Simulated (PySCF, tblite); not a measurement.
Isomers of C3H10O2Si2. Calculated harmonic vibrations of the isolated species, GFN2-xTB (tblite), most abundant isotopes, no scaling. Errors from tens to a few hundred cm⁻¹ against measured bands are possible. Modes of hydrogen on silicon can be 10 to 20 % off. One conformer each.

Electronic energies: PBE0/pcSseg-1 single points on the GFN2-xTB geometries (PySCF, gas phase).

```json
{"SMILES": "CO[SiH2]O/C=C/[SiH3]", "electronic energy, lowest = 0 (kJ/mol)": "131.9"}
{"SMILES": "COC[Si@H]1CO[SiH2]1", "electronic energy, lowest = 0 (kJ/mol)": "269.5"}
{"SMILES": "CO[SiH2][SiH]1COC1", "electronic energy, lowest = 0 (kJ/mol)": "291.0"}
{"SMILES": "COC[SiH2][SiH2]C=O", "electronic energy, lowest = 0 (kJ/mol)": "329.6"}
{"SMILES": "CO[C@H]1CO[SiH2][SiH2]1", "electronic energy, lowest = 0 (kJ/mol)": "216.4"}
{"SMILES": "C[Si@@H]1C[C@H]1[SiH](O)O", "electronic energy, lowest = 0 (kJ/mol)": "0.0"}
{"SMILES": "[SiH3]OC[SiH]1COC1", "electronic energy, lowest = 0 (kJ/mol)": "301.6"}
```

Q: How do GFN2-xTB zero-point energies change the relative energies?

A: 
```tsv
SMILES	ZPE (kJ/mol)	of it from modes above 1550 cm⁻¹	electronic (kJ/mol)	with ZPE, lowest = 0 (kJ/mol)	lowest mode (cm⁻¹)	rings
C[Si@@H]1C[C@H]1[SiH](O)O	325.9	180.3	0.0	0.0	24	1
CO[SiH2]O/C=C/[SiH3]	308.8	167.2	131.9	114.8	32	0
CO[C@H]1CO[SiH2][SiH2]1	321.5	158.0	216.4	212.0	40	1
COC[Si@H]1CO[SiH2]1	323.1	161.6	269.5	266.7	42	1
CO[SiH2][SiH]1COC1	322.2	161.3	291.0	287.4	26	1
[SiH3]OC[SiH]1COC1	315.6	159.0	301.6	291.4	26	1
COC[SiH2][SiH2]C=O	310.7	166.7	329.6	314.4	26	0
```

The zero-point energies span 17.1 kJ/mol, from `CO[SiH2]O/C=C/[SiH3]` to `C[Si@@H]1C[C@H]1[SiH](O)O`. The order is unchanged.

Q: And how do the electronic energies of GFN2-xTB itself compare?

A: `C[Si@@H]1C[C@H]1[SiH](O)O` 103.9; `CO[SiH2]O/C=C/[SiH3]` 0.0; `CO[C@H]1CO[SiH2][SiH2]1` 119.3; `COC[Si@H]1CO[SiH2]1` 222.6; `CO[SiH2][SiH]1COC1` 203.4; `[SiH3]OC[SiH]1COC1` 195.7; `COC[SiH2][SiH2]C=O` 365.1 kJ/mol, lowest = 0. Against the energies above, taken from the same isomer `C[Si@@H]1C[C@H]1[SiH](O)O`, the largest difference is 235.8 kJ/mol.

Q: What do entropy and thermal enthalpy add at 298.15 K and 1 bar (rigid rotor, harmonic oscillator, one conformer each)?

A: 
| SMILES | point group | symmetry number | S (J/(mol K)) | H − H(0) (kJ/mol) | ZPE + H − H(0) − TS (kJ/mol) |
| --- | --- | --- | --- | --- | --- |
| CO[SiH2]O/C=C/[SiH3] | C1 | 1 | 456.0 | 32.91 | 205.8 |
| CO[C@H]1CO[SiH2][SiH2]1 | C1 | 1 | 402.5 | 27.96 | 229.4 |
| COC[Si@H]1CO[SiH2]1 | C1 | 1 | 420.6 | 29.68 | 227.3 |
| CO[SiH2][SiH]1COC1 | Cs | 1 | 437.6 | 30.56 | 222.3 |
| [SiH3]OC[SiH]1COC1 | C1 | 1 | 433.4 | 29.97 | 216.4 |
| COC[SiH2][SiH2]C=O | C1 | 1 | 436.3 | 31.94 | 212.6 |

Not tabulated: `C[Si@@H]1C[C@H]1[SiH](O)O` (lowest mode only 24 cm⁻¹).

Wall time of the runs with 17 atoms in the input: PBE0/pcSseg-1 NMR shielding in PySCF (7 runs), 36 to 95 s each. They ran on one thread of various Arm Neoverse and Intel Xeon processors. The times give a sense of scale. The hosts were shared with other jobs, which can slow a run.
